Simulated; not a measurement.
A nudged elastic band was laid between two geometries of CH5NOSn (9 atoms, charge 0, multiplicity 1).

These are results of an electronic-structure code, RKS PBE0-D4/def2-SVP, not measurements.

```json
{
  "movable images": "7",
  "climbing image": "yes",
  "spring": "5.0 eV/Å²",
  "optimiser": "quadratic models (default)",
  "start path": "through a guess of the saddle point",
  "force threshold": "0.05 eV/Å",
  "iteration limit": "60",
  "end points": "relaxed"
}
```

Image 0:

```xyz
9
Properties=species:S:1:pos:R:3
N 0.041 1.277 -0.660
Sn 0.645 1.174 1.330
C 0.173 -1.697 -0.110
O 0.424 -1.303 1.005
H 0.664 1.710 -1.336
H -0.921 1.514 -0.890
H -1.048 1.026 1.886
H 0.028 -0.960 -0.935
H 0.083 -2.788 -0.306
```

Image 8:

```xyz
9
Properties=species:S:1:pos:R:3
N 0.318 1.721 -1.037
Sn 1.368 0.795 0.433
C 0.089 -1.032 0.350
O -0.588 -0.903 1.587
H -0.485 1.325 -1.517
H 0.469 2.684 -1.322
H -1.168 -1.661 1.718
H -0.601 -1.013 -0.518
H 0.686 -1.963 0.287
```

(1) Which bonds break or form, and what moves?

(2) Give the energies along the band, and the barrier.

(3) What is the geometry of the highest image?

Answers

(1) Bonds broken: Sn2–H7. Bonds formed: Sn2–C3, O4–H7.

(2) It converged. The highest image is number 4 of 0 to 8, 1.43 eV above the first end and 1.68 eV above the last; the last end lies 0.26 eV below the first. Neighbouring images differ by up to 1.2 eV, so the band resolves the path poorly. A vibrational analysis at the climbing image gives one clearly imaginary mode, 1306i cm⁻¹: a first-order saddle point. The orbitals stay closed-shell, which can raise the energy where a bond breaks towards radicals; this wasn't checked here.

| image | path coordinate (Å) | energy (eV) | Sn2–H7 (Å) | Sn2–C3 (Å) | O4–H7 (Å) |
| --- | --- | --- | --- | --- | --- |
| 0 | 0.00 | 0.00 | 1.79 | 3.25 | 2.89 |
| 1 | 1.03 | 0.13 | 1.78 | 3.37 | 2.93 |
| 2 | 2.06 | 0.39 | 1.77 | 3.30 | 2.95 |
| 3 | 3.10 | 0.54 | 1.77 | 2.81 | 2.56 |
| 4 | 4.13 | 1.43 | 1.87 | 2.40 | 1.43 |
| 5 | 4.93 | 0.19 | 2.34 | 2.25 | 0.98 |
| 6 | 5.73 | -0.18 | 2.79 | 2.23 | 0.96 |
| 7 | 6.53 | -0.23 | 3.42 | 2.22 | 0.96 |
| 8 | 7.33 | -0.26 | 3.76 | 2.23 | 0.96 |

(3) 
```xyz
9
Properties=species:S:1:pos:R:3
N 0.168 1.828 -0.698
Sn 0.916 0.576 0.720
C 0.061 -1.583 0.117
O -0.881 -1.174 0.907
H 0.340 1.717 -1.692
H -0.621 2.446 -0.535
H -0.576 -0.012 1.676
H -0.085 -1.485 -0.973
H 0.765 -2.359 0.462
```

Time of the run: 11 min on 2 threads of Arm Neoverse V2, on a shared host, peak memory 0.21 GiB.
